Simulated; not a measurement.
C2H6AlNO2 (SMILES CC#N.[OH][AlH][OH]), singlet, geometry from GFN2-xTB (such geometries of metal compounds can be far from the true shape); SC-NEVPT2/6-31G, CASSCF(2,4).

Here is a job for the program.
Input:
```yaml
crystal:
  periodic: [false, false, false]
  atoms:
    - {symbol: Al, position_ang: [-0.14006366, 0.34500019, -1.13996693]}
    - {symbol: H, position_ang: [-1.23298641, -0.69160318, -1.35425091]}
    - {symbol: O, position_ang: [1.30510264, -0.09874643, -1.81240200]}
    - {symbol: H, position_ang: [2.12086049, -0.32842966, -2.22779609]}
    - {symbol: O, position_ang: [-0.73338380, 1.88128143, -0.98236774]}
    - {symbol: H, position_ang: [-1.06413761, 2.76365228, -0.92995859]}
    - {symbol: C, position_ang: [-0.41083503, -1.62273248, 2.77595186]}
    - {symbol: C, position_ang: [-0.05029514, -0.77175269, 1.68841245]}
    - {symbol: N, position_ang: [0.24383375, -0.08536652, 0.82175309]}
    - {symbol: H, position_ang: [-0.83132967, -1.02720197, 3.58576089]}
    - {symbol: H, position_ang: [0.46898394, -2.15617188, 3.13466100]}
    - {symbol: H, position_ang: [-1.15436892, -2.34105148, 2.43085402]}
basis:
  gaussian:
    orbitals: 6-31G
magnetization: {spin_polarized: false}
correlation: {method: sc_nevpt2, electrons: all, active_space: {window: {electrons: 2, orbitals: 4}}}
```

The log (banner, timings and long lists left out):

```
Functional definition: HF
868 factors; integrals over basis functions are off by at most 2.7e-4 eV
mean field evaluation 1: about -14286.6125 eV, gradient 5.9e1 eV
mean field evaluation 2: about -14286.6260 eV, gradient 5.9e1 eV
mean field evaluation 4: about -14293.6770 eV, gradient 5.5e0 eV
mean field evaluation 8: about -14293.7683 eV, gradient 3.5e-1 eV
mean field -14293.76899586 eV, -525.2863219333 hartree, gradient 7.6e-6 eV, S^2 0.000000; 0 other end points of the search recorded, 0 dependent functions left out
reference -14293.76899586 eV, -525.2863219333 hartree; 27, 27 occupied and 43, 43 virtual orbitals, 868 factors
state -14294.61714019 eV, -525.3174906624 hartree
state -14294.61714019 eV, -525.3174906624 hartree; corrected -14309.57818794 eV, -525.8672990264 hartree
Total energy: -14309.57818794 eV, -525.8672990264 hartree
```
